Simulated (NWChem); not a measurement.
System: InH₅O; SMILES of its parts O.[InH3]

Input file for NWChem:

```
start job
memory heap 200 mb stack 900 mb global 1100 mb
geometry units angstroms noautoz
  In    -0.042986    -0.387042     0.019150
  H      1.588242    -0.383629    -0.634897
  H     -0.227021    -0.413200     1.766767
  H     -1.400705    -0.752754    -1.011548
  O     -0.133153     2.058135    -0.019140
  H      0.751340     2.350513    -0.313834
  H     -0.179068     2.335648     0.916559
end
basis spherical
  * library def2-svp
end
ecp
  In library def2-ecp
end
dft
  xc xpbe96 cpbe96
  grid xfine
  iterations 150
  mulliken
end
task dft gradient
```

NWChem printed, in part:

```
             Northwest Computational Chemistry Package (NWChem) 7.3.0
             --------------------------------------------------------

 CS  symmetry detected

                             Geometry "geometry" -> ""
                             -------------------------

 Output coordinates in angstroms (scale by  1.889725989 to convert to a.u.)

  No.       Tag          Charge          X              Y              Z
 ---- ---------------- ---------- -------------- -------------- --------------
    1 In                  49.0000    -0.00586582    -0.39730040     0.00000000
    2 H                    1.0000     0.90100280    -0.41416244     1.50532751
    3 H                    1.0000     0.90100280    -0.41416244    -1.50532751
    4 H                    1.0000    -1.71266724    -0.75270618     0.00000000
    5 O                    8.0000    -0.08608373     2.04852295     0.00000000
    6 H                    1.0000     0.44337832     2.33028347     0.77132142
    7 H                    1.0000     0.44337832     2.33028347    -0.77132142

 Effective nuclear repulsion energy (a.u.)     161.7716002971

      Symmetry information
      --------------------

 Group name             Cs
 Group number              2
 Group order               2
 No. of unique centers     5

 Summary of "ao basis" -> "ao basis" (spherical)
 ------------------------------------------------------------------------------
       Tag                 Description            Shells   Functions and Types
 ---------------- ------------------------------  ------  ---------------------
 In                         def2-svp                10       26   4s4p2d
 H                          def2-svp                 3        5   2s1p
 O                          def2-svp                 6       14   3s2p1d

      Symmetry analysis of basis
      --------------------------

        a'         42
        a"         23

            General Information
            -------------------
          SCF calculation type: DFT
          Wavefunction type:  closed shell.
          No. of atoms     :     7
          No. of electrons :    34
           Alpha electrons :    17
            Beta electrons :    17
          Charge           :     0
          Spin multiplicity:     1
          Use of symmetry is: on ; symmetry adaption is: on
          Maximum number of iterations: 150
          AO basis - number of functions:    65
                     number of shells:    31
          Convergence on energy requested:  1.00D-06
          Convergence on density requested:  1.00D-05
          Convergence on gradient requested:  5.00D-04

              XC Information
              --------------
          PerdewBurkeErnzerhof Exchange Functional  1.000
            Perdew 1991 LDA Correlation Functional  1.000 local
           PerdewBurkeErnz. Correlation Functional  1.000 non-local

             Grid Information
             ----------------
          Grid used for XC integration:  xfine
          Radial quadrature: Mura-Knowles
          Angular quadrature: Lebedev.
          Tag              B.-S. Rad. Rad. Pts. Rad. Cut. Ang. Pts.
          ---              ---------- --------- --------- ---------
          In                  1.55      205          10.0      1454
          H                   0.35      100          11.0      1202
          O                   0.60      100          10.0      1454
          Grid pruning is: on
          Number of quadrature shells:   605
          Spatial weights used:  Erf1

      Superposition of Atomic Density Guess
      -------------------------------------

 Sum of atomic energies:        -295.23785080

      Non-variational initial energy
      ------------------------------

 Total energy =    -266.655941
 1-e energy   =    -594.490623
 2-e energy   =     250.187770
 HOMO         =      -0.324186
 LUMO         =       0.003576

      Symmetry analysis of molecular orbitals - initial
      -------------------------------------------------

  Numbering of irreducible representations:

     1 a'          2 a"

  Orbital symmetries:

     1 a'          2 a'          3 a'          4 a"          5 a'
     6 a'          7 a"          8 a'          9 a'         10 a'
    11 a"         12 a"         13 a'         14 a'         15 a'
    16 a'         17 a"         18 a'         19 a'         20 a"
    21 a'         22 a'         23 a"         24 a'         25 a'
    26 a"         27 a'

     ---------------------------------------------
      Total Density - Mulliken Population Analysis
     ---------------------------------------------

    Atom       Charge   Shell Charges
 -----------   ------   -------------------------------------------------------
    1 In  21    20.44   2.60 -0.60  0.80  0.41  3.23  2.77  0.83  0.37  9.69  0.35
    2 H    1     1.23   0.68  0.54  0.01
    3 H    1     1.23   0.68  0.54  0.01
    4 H    1     1.22   0.68  0.53  0.01
    5 O    8     8.57   1.99  1.09  0.61  3.00  1.87  0.00
    6 H    1     0.66   0.52  0.08  0.06
    7 H    1     0.66   0.52  0.08  0.06

   convergence    iter        energy       DeltaE   RMS-Dens  Diis-err
 ---------------- ----- ----------------- --------- --------- ---------
 d= 0,ls=0.0,diis     1   -268.1273810210 -3.46D+02  1.44D-02  3.18D-01
 d= 0,ls=0.0,diis     2   -268.1177805874  9.60D-03  6.88D-03  5.42D-01
 d= 0,ls=0.0,diis     3   -268.1656261842 -4.78D-02  1.85D-03  4.50D-02
 d= 0,ls=0.0,diis     4   -268.1699230672 -4.30D-03  3.31D-04  3.86D-04
 d= 0,ls=0.0,diis     5   -268.1699678033 -4.47D-05  1.09D-04  3.70D-05
  Resetting Diis
 d= 0,ls=0.0,diis     6   -268.1699728256 -5.02D-06  2.26D-05  1.06D-06
 d= 0,ls=0.0,diis     7   -268.1699730057 -1.80D-07  4.75D-06  1.61D-08

         Total DFT energy =     -268.169973005723
      One electron energy =     -596.017473181084
           Coulomb energy =      277.173857060589
    Exchange-Corr. energy =      -26.973269525143
 Nuclear repulsion energy =       77.646912639915

 Numeric. integr. density =       34.000000131951

                  Occupations of the irreducible representations
                  ----------------------------------------------

                     irrep           alpha         beta
                     --------     --------     --------
                     a'               12.0         12.0
                     a"                5.0          5.0

                       DFT Final Molecular Orbital Analysis
                       ------------------------------------

 Vector   15  Occ=2.000000D+00  E=-3.083943D-01  Symmetry=a'
              MO Center= -1.4D-01,  1.2D+00,  1.8D-13, r^2= 3.0D+00
   Bfn.  Coefficient  Atom+Function         Bfn.  Coefficient  Atom+Function
  ----- ------------  ---------------      ----- ------------  ---------------
    46      0.472959  5 O  py                49      0.338190  5 O  py
     3      0.326736  1 In s                 45     -0.262014  5 O  px
    48     -0.201378  5 O  px                 1     -0.195407  1 In s
    37      0.138614  4 H  s                 12     -0.119835  1 In py
    21     -0.118181  1 In d  2              27      0.097465  2 H  s

 Vector   16  Occ=2.000000D+00  E=-2.329325D-01  Symmetry=a"
              MO Center=  6.3D-01, -4.0D-01, -5.5D-11, r^2= 3.2D+00
   Bfn.  Coefficient  Atom+Function         Bfn.  Coefficient  Atom+Function
  ----- ------------  ---------------      ----- ------------  ---------------
    13      0.324642  1 In pz                27      0.311694  2 H  s
    32     -0.311694  3 H  s                 28      0.224735  2 H  s
    33     -0.224735  3 H  s                 20      0.158885  1 In d  1
    16      0.127008  1 In pz                10     -0.113051  1 In pz
     7     -0.104792  1 In pz                47     -0.039411  5 O  pz

 Vector   17  Occ=2.000000D+00  E=-2.318180D-01  Symmetry=a'
              MO Center= -5.4D-01, -5.2D-01,  5.5D-11, r^2= 3.3D+00
   Bfn.  Coefficient  Atom+Function         Bfn.  Coefficient  Atom+Function
  ----- ------------  ---------------      ----- ------------  ---------------
    37     -0.357280  4 H  s                 11      0.325285  1 In px
    38     -0.245036  4 H  s                 27      0.185635  2 H  s
    32      0.185635  3 H  s                 19     -0.134331  1 In d  0
    28      0.129839  2 H  s                 33      0.129839  3 H  s
    14      0.122757  1 In px                 8     -0.113106  1 In px

 Vector   18  Occ=0.000000D+00  E=-5.408687D-02  Symmetry=a'
              MO Center=  2.0D-01,  4.3D-01, -1.9D-14, r^2= 6.1D+00
   Bfn.  Coefficient  Atom+Function         Bfn.  Coefficient  Atom+Function
  ----- ------------  ---------------      ----- ------------  ---------------
    44     -0.572846  5 O  s                 15      0.567234  1 In py
    12      0.358645  1 In py                57      0.310953  6 H  s
    62      0.310953  7 H  s                 43     -0.194015  5 O  s
    45     -0.129545  5 O  px                48     -0.127436  5 O  px
     9     -0.110833  1 In py                 6     -0.101653  1 In py

 Vector   19  Occ=0.000000D+00  E= 9.180147D-03  Symmetry=a'
              MO Center=  3.4D-01,  3.0D-01, -7.0D-14, r^2= 6.7D+00
   Bfn.  Coefficient  Atom+Function         Bfn.  Coefficient  Atom+Function
  ----- ------------  ---------------      ----- ------------  ---------------
     4      0.725163  1 In s                 44     -0.572014  5 O  s
    57      0.564209  6 H  s                 62      0.564209  7 H  s
    28     -0.501351  2 H  s                 33     -0.501351  3 H  s
    15     -0.402901  1 In py                38     -0.392665  4 H  s
     3      0.299241  1 In s                 12     -0.269780  1 In py

 Vector   20  Occ=0.000000D+00  E= 2.946099D-02  Symmetry=a'
              MO Center=  5.0D-02,  2.5D-01,  2.4D-15, r^2= 5.2D+00
   Bfn.  Coefficient  Atom+Function         Bfn.  Coefficient  Atom+Function
  ----- ------------  ---------------      ----- ------------  ---------------
     3      1.039936  1 In s                 38     -0.693457  4 H  s
     4      0.538891  1 In s                 57     -0.431272  6 H  s
    62     -0.431272  7 H  s                 28     -0.425995  2 H  s
    33     -0.425995  3 H  s                  1     -0.396409  1 In s
    44      0.313853  5 O  s                 14     -0.287875  1 In px

     ---------------------------------------------
      Total Density - Mulliken Population Analysis
     ---------------------------------------------

    Atom       Charge   Shell Charges
 -----------   ------   -------------------------------------------------------
    1 In  21    20.85   2.60 -0.60  0.96  0.29  3.22  2.79  1.09  0.43  9.59  0.46
    2 H    1     1.12   0.67  0.45  0.01
    3 H    1     1.12   0.67  0.45  0.01
    4 H    1     1.10   0.67  0.42  0.01
    5 O    8     8.20   1.99  1.08  0.61  2.87  1.64  0.01
    6 H    1     0.81   0.67  0.07  0.07
    7 H    1     0.81   0.67  0.07  0.07

     -------------------------------------------
      Total Density - Lowdin Population Analysis
     -------------------------------------------

    Atom       Charge   Shell Charges
 -----------   ------   -------------------------------------------------------
    1 In  21    20.91   1.39  0.54  0.68  0.44  3.03  2.86  1.15  0.67  9.32  0.82
    2 H    1     1.11   0.59  0.50  0.02
    3 H    1     1.11   0.59  0.50  0.02
    4 H    1     1.10   0.59  0.49  0.02
    5 O    8     7.99   1.97  0.86  0.58  2.67  1.89  0.02
    6 H    1     0.89   0.55  0.17  0.17
    7 H    1     0.89   0.55  0.17  0.17

     Multipole analysis of the density
     ---------------------------------

     L   x y z        total         alpha         beta         nuclear
     -   - - -        -----         -----         ----         -------
     0   0 0 0     -0.000000    -17.000000    -17.000000     34.000000

     1   1 0 0      0.541955      0.115790      0.115790      0.310374
     1   0 1 0      1.298729     -9.861680     -9.861680     21.022089
     1   0 0 1      0.000000      0.000000      0.000000      0.000000

     2   2 0 0    -26.705127    -22.298108    -22.298108     17.891088
     2   1 1 0      2.704065     -0.875224     -0.875224      4.454513
     2   1 0 1     -0.000000     -0.000000     -0.000000      0.000000
     2   0 2 0    -17.607809    -95.681542    -95.681542    173.755276
     2   0 1 1      0.000000      0.000000      0.000000      0.000000
     2   0 0 2    -25.485100    -22.959178    -22.959178     20.433256

            General Information
            -------------------
          SCF calculation type: DFT
          Wavefunction type:  closed shell.
          No. of atoms     :     7
          No. of electrons :    34
           Alpha electrons :    17
            Beta electrons :    17
          Charge           :     0
          Spin multiplicity:     1
          Use of symmetry is: on ; symmetry adaption is: on
          Maximum number of iterations: 150
          AO basis - number of functions:    65
                     number of shells:    31
          Convergence on energy requested:  1.00D-06
          Convergence on density requested:  1.00D-05
          Convergence on gradient requested:  5.00D-04

              XC Information
              --------------
          PerdewBurkeErnzerhof Exchange Functional  1.000
            Perdew 1991 LDA Correlation Functional  1.000 local
           PerdewBurkeErnz. Correlation Functional  1.000 non-local

             Grid Information
             ----------------
          Grid used for XC integration:  xfine
          Radial quadrature: Mura-Knowles
          Angular quadrature: Lebedev.
          Tag              B.-S. Rad. Rad. Pts. Rad. Cut. Ang. Pts.
          ---              ---------- --------- --------- ---------
          In                  1.55      205          10.0      1454
          H                   0.35      100          11.0      1202
          O                   0.60      100          10.0      1454
          Grid pruning is: on
          Number of quadrature shells:   605
          Spatial weights used:  Erf1

          Convergence Information
          -----------------------
          Convergence aids based upon iterative change in
          total energy or number of iterations.
          Levelshifting, if invoked, occurs when the
          HOMO/LUMO gap drops below (HL_TOL):  1.00D-02
          DIIS, if invoked, will attempt to extrapolate
          using up to (NFOCK): 10 stored Fock matrices.

                    Damping( 0%)  Levelshifting(0.5)       DIIS
                  --------------- ------------------- ---------------
          dE  on:    start            ASAP                start
          dE off:    2 iters        150 iters           150 iters

                            NWChem DFT Gradient Module
                            --------------------------

  charge          =   0.00
  wavefunction    = closed shell

  Using symmetry

                         DFT ENERGY GRADIENTS

    atom               coordinates                        gradient
                 x          y          z           x          y          z
   1 In     -0.011085  -0.750789   0.000000    0.000027   0.000115   0.000000
   2 H       1.702648  -0.782654   2.844657   -0.000045   0.000063  -0.000075
   3 H       1.702648  -0.782654  -2.844657   -0.000045   0.000063   0.000075
   4 H      -3.236472  -1.422408   0.000000    0.000074   0.000056   0.000000
   5 O      -0.162675   3.871147   0.000000    0.000014  -0.000113   0.000000
   6 H       0.837864   4.403597   1.457586   -0.000012  -0.000092  -0.000027
   7 H       0.837864   4.403597  -1.457586   -0.000012  -0.000092   0.000027
```

Level: PBE/def2-SVP with def2 effective core potentials on In. All runs use the structure optimised with PBE-D3(BJ)/def2-SVP. def2 effective core potentials on In; no spin-orbit coupling.
